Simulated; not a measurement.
Species: the scandium ion Sc2+. Configuration: [Ne] 3s1 3p6 3d1 4p1 (not the ground configuration). Calculated with a radial shooting solver on a logarithmic mesh with Libxc functionals: non-relativistic Kohn-Sham, Wu-Cohen GGA, spin-polarised, spherical densities, point nucleus; open shells are filled with parallel spins first.

Local quantities along the radius. ELF = 1/(1 + alpha^2) is the electron localisation function; alpha = (tau - tau_W)/tau_unif compares the Pauli kinetic energy density with that of the uniform gas (summed over spins).

r (bohr)    ELF    alpha
0.002389  1.000  0.01294
0.00311   1.000  0.01347
0.004083  1.000  0.01423
0.005316  1.000  0.01526
0.006922  1.000  0.01672
0.009086  1.000  0.01890
0.01183   1.000  0.02210
0.01541   0.999  0.02712
0.02006   0.999  0.03541
0.02633   0.997  0.05073
0.03429   0.994  0.07990
0.04464   0.980   0.1429
0.0586    0.917   0.3008
0.07631   0.683   0.6816
0.09936   0.347    1.372
0.1304    0.280    1.602
0.1698    0.508   0.9836
0.2211    0.766   0.5530
0.2879    0.843   0.4308
0.3779    0.728   0.6116
0.4921    0.234    1.808
0.6408    0.167    2.234
0.8411    0.643   0.7447
1.095     0.799   0.5013
1.426     0.672   0.6982
1.872     0.215    1.909
2.438     0.080    3.390
3.174     0.271    1.638
4.133     0.343    1.384
5.425     0.126    2.630
7.064     0.011    9.400
9.198     0.000    73.68

On this mesh the ELF has minima near r = 0.11, 0.56, 2.4 bohr, which separate the shells, and maxima near 0.29 (0.84), 1.1 (0.80), 3.6 (0.36).

Self-consistent cycle (total energy in hartree, residual of the potential): 1: -756.444731, 3e+00; 2: -756.932082, 2e+00; 3: -757.144575, 2e-01; 4: -757.145776, 5e-02; 5: -757.146099, 2e-03; 6: -757.146103, 1e-03; 7: -757.146103, 5e-05; 8: -757.146103, 4e-05; 9: -757.146103, 9e-07; 10: -757.146103, 4e-07; 11: -757.146103, 2e-07; 12: -757.146103, 8e-09; 13: -757.146103, 3e-09.

The calculation behind this took 0.11 s of wall time on one thread of Arm Neoverse V2. The host was shared with other jobs, which can slow a run.
